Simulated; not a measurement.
Results of a calculation; reference values are marked as such.
Correlation energies from several functionals, in hartree. Species: Be3+ 1s1; Al2+ [Ne] 3s1; Cr [Ar] 3d5 4s1; Al+ [Ne] 3s2; Ge4+ [Ar] 3d10. Code: a radial shooting solver on a logarithmic mesh with Libxc functionals. Model: non-relativistic Kohn-Sham, r2SCAN, spin-polarised, spherical densities, point nucleus; meta-GGA in the generalised Kohn-Sham scheme. Every spin shell is full or empty, so the densities are truly spherical. Functionals are evaluated on that one density, not self-consistently.

| functional | Be3+ | Al2+ | Cr | Al+ | Ge4+ |
|---|---|---|---|---|---|
| PW92 | -0.037748 | -0.87724 | -1.9384 | -0.93086 | -2.6730 |
| PZ | -0.037908 | -0.87410 | -1.9282 | -0.92845 | -2.6692 |
| Wigner | 0 | -0.54240 | -1.1094 | -0.61579 | -1.5134 |
| Chachiyo | -0.037349 | -0.86152 | -1.9015 | -0.91355 | -2.6353 |
| PBE | -0.0062306 | -0.39296 | -0.98538 | -0.42370 | -1.4111 |
| LYP | 0 | -0.44285 | -1.0087 | -0.48111 | -1.4042 |
| P86 | 0.0047164 | -0.44174 | -1.1186 | -0.48134 | -1.5989 |
| PW91 | -0.0080825 | -0.43491 | -1.0755 | -0.46683 | -1.5351 |
| OP (B88) | 0 | -0.43160 | -0.96855 | -0.46356 | -1.3762 |
| revTPSS | 0 | -0.40426 | -1.0043 | -0.44104 | -1.4323 |
| SCAN | 0 | -0.38956 | -0.99218 | -0.42551 | -1.4011 |
| B95 | 0 | -0.46272 | -1.1552 | -0.49552 | -1.7081 |
| Tao-Mo | 0 | -0.35511 | -0.92602 | -0.38359 | -1.3486 |

Time and hardware: 5 timed runs behind this needed 0.1 to 0.25 s of wall time each (median 0.2 s), on one thread (processor not recorded).
